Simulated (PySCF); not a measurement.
Isomers of C2H8O3SSi2.

All values: PBE0/pcSseg-1 (PySCF) at GFN2-xTB geometries, gas phase, one conformer each.

Problem. Rank by the highest IAO charge on any atom, lowest value first.
A. `[O:1]=[C:2]([OH:3])[CH2:4][O:5][SiH2:6][S:7][SiH3:8]` with O1–C2–O3–H 2°, O1–C2–C4–O5 6°, C2–C4–O5–Si6 -37°, C4–O5–Si6–S7 -45°, O5–Si6–S7–Si8 179°
B. `[OH:1][Si@:2]1([O:3][SiH3:4])[O:5][CH2:6][CH2:7][S:8]1` with H–O1–Si2–O3 -54°, O1–Si2–O3–Si4 49°, O1–Si2–O5–C6 -104°, Si2–O5–C6–C7 -38°, O5–C6–C7–S8 46°, C6–C7–S8–Si2 -30°
C. `[SiH3:1][O:2][CH2:3][O:4][C:5](=[S:6])[O:7][SiH3:8]` with Si1–O2–C3–O4 57°, O2–C3–O4–C5 -93°, C3–O4–C5–S6 -12°, O4–C5–O7–Si8 -5°
D. `[O:1]=[CH:2][O:3][CH2:4][Si@H:5]([OH:6])[SiH2:7][SH:8]` with O1–C2–O3–C4 -2°, C2–O3–C4–Si5 42°, O3–C4–Si5–O6 -95°, C4–Si5–O6–H 62°, C4–Si5–Si7–S8 -49°

Solution. C (+0.854 e), D (+0.889 e), A (+0.933 e), B (+1.494 e).

Problem. Rank by the lowest IAO charge on any atom, lowest value first.
A. `[OH:1][Si@:2]1([O:3][SiH3:4])[O:5][CH2:6][CH2:7][S:8]1` with H–O1–Si2–O3 -54°, O1–Si2–O3–Si4 49°, O1–Si2–O5–C6 -104°, Si2–O5–C6–C7 -38°, O5–C6–C7–S8 46°, C6–C7–S8–Si2 -30°
B. `[SiH3:1][O:2][CH2:3][O:4][C:5](=[S:6])[O:7][SiH3:8]` with Si1–O2–C3–O4 57°, O2–C3–O4–C5 -93°, C3–O4–C5–S6 -12°, O4–C5–O7–Si8 -5°
C. `[O:1]=[CH:2][O:3][CH2:4][Si@H:5]([OH:6])[SiH2:7][SH:8]` with O1–C2–O3–C4 -2°, C2–O3–C4–Si5 42°, O3–C4–Si5–O6 -95°, C4–Si5–O6–H 62°, C4–Si5–Si7–S8 -49°

Solution. A (-0.877 e), C (-0.791 e), B (-0.622 e).

Problem. Rank by the highest Hirshfeld charge on any atom, highest value first.
A. `[O:1]=[CH:2][O:3][CH2:4][Si@H:5]([OH:6])[SiH2:7][SH:8]` with O1–C2–O3–C4 -2°, C2–O3–C4–Si5 42°, O3–C4–Si5–O6 -95°, C4–Si5–O6–H 62°, C4–Si5–Si7–S8 -49°
B. `[O:1]=[C:2]([OH:3])[CH2:4][O:5][SiH2:6][S:7][SiH3:8]` with O1–C2–O3–H 2°, O1–C2–C4–O5 6°, C2–C4–O5–Si6 -37°, C4–O5–Si6–S7 -45°, O5–Si6–S7–Si8 179°
C. `[OH:1][Si@:2]1([O:3][SiH3:4])[O:5][CH2:6][CH2:7][S:8]1` with H–O1–Si2–O3 -54°, O1–Si2–O3–Si4 49°, O1–Si2–O5–C6 -104°, Si2–O5–C6–C7 -38°, O5–C6–C7–S8 46°, C6–C7–S8–Si2 -30°
D. `[SiH3:1][O:2][CH2:3][O:4][C:5](=[S:6])[O:7][SiH3:8]` with Si1–O2–C3–O4 57°, O2–C3–O4–C5 -93°, C3–O4–C5–S6 -12°, O4–C5–O7–Si8 -5°

Solution. C (+0.491 e), D (+0.398 e), B (+0.348 e), A (+0.323 e).

All values together:

```tsv
SMILES	μ (D)	HOMO (eV)	LUMO (eV)	lowest IAO charge (e)	highest IAO charge (e)	lowest Hirshfeld charge (e)	highest Hirshfeld charge (e)
[SiH3]OCOC(=S)O[SiH3]	2.86	-6.80	-1.11	-0.622 (O)	+0.854 (Si)	-0.223 (O)	+0.398 (Si)
O=C(O)C[Si@H](O)[SiH2]S	1.32	-7.29	-0.93	-0.802 (O)	+0.918 (Si)	-0.312 (O)	+0.353 (Si)
O[Si@]1(O[SiH3])OCCS1	0.90	-6.85	-0.09	-0.877 (O)	+1.494 (Si)	-0.303 (O)	+0.491 (Si)
O=C(O)CO[SiH2]S[SiH3]	1.99	-7.09	-0.15	-0.618 (O)	+0.933 (Si)	-0.227 (O)	+0.348 (Si)
O=COC[Si@H](O)[SiH2]S	1.53	-7.18	-0.51	-0.791 (O)	+0.889 (Si)	-0.307 (O)	+0.323 (Si)
```

Conformers: `[SiH3:1][O:2][CH2:3][O:4][C:5](=[S:6])[O:7][SiH3:8]` with Si1–O2–C3–O4 57°, O2–C3–O4–C5 -93°, C3–O4–C5–S6 -12°, O4–C5–O7–Si8 -5°; `[O:1]=[C:2]([OH:3])[CH2:4][Si@H:5]([OH:6])[SiH2:7][SH:8]` with O1–C2–O3–H 1°, O1–C2–C4–Si5 63°, C2–C4–Si5–O6 -51°, C4–Si5–O6–H 29°, C4–Si5–Si7–S8 -80°; `[OH:1][Si@:2]1([O:3][SiH3:4])[O:5][CH2:6][CH2:7][S:8]1` with H–O1–Si2–O3 -54°, O1–Si2–O3–Si4 49°, O1–Si2–O5–C6 -104°, Si2–O5–C6–C7 -38°, O5–C6–C7–S8 46°, C6–C7–S8–Si2 -30°; `[O:1]=[C:2]([OH:3])[CH2:4][O:5][SiH2:6][S:7][SiH3:8]` with O1–C2–O3–H 2°, O1–C2–C4–O5 6°, C2–C4–O5–Si6 -37°, C4–O5–Si6–S7 -45°, O5–Si6–S7–Si8 179°; `[O:1]=[CH:2][O:3][CH2:4][Si@H:5]([OH:6])[SiH2:7][SH:8]` with O1–C2–O3–C4 -2°, C2–O3–C4–Si5 42°, O3–C4–Si5–O6 -95°, C4–Si5–O6–H 62°, C4–Si5–Si7–S8 -49°.

Cost: 5 timed runs behind this (PBE0/pcSseg-1 NMR shielding; inputs of 16 atoms) needed 29 to 77 s of wall time each (median 63 s), on one thread of various AMD EPYC and Arm Neoverse processors. The hosts were shared with other jobs.
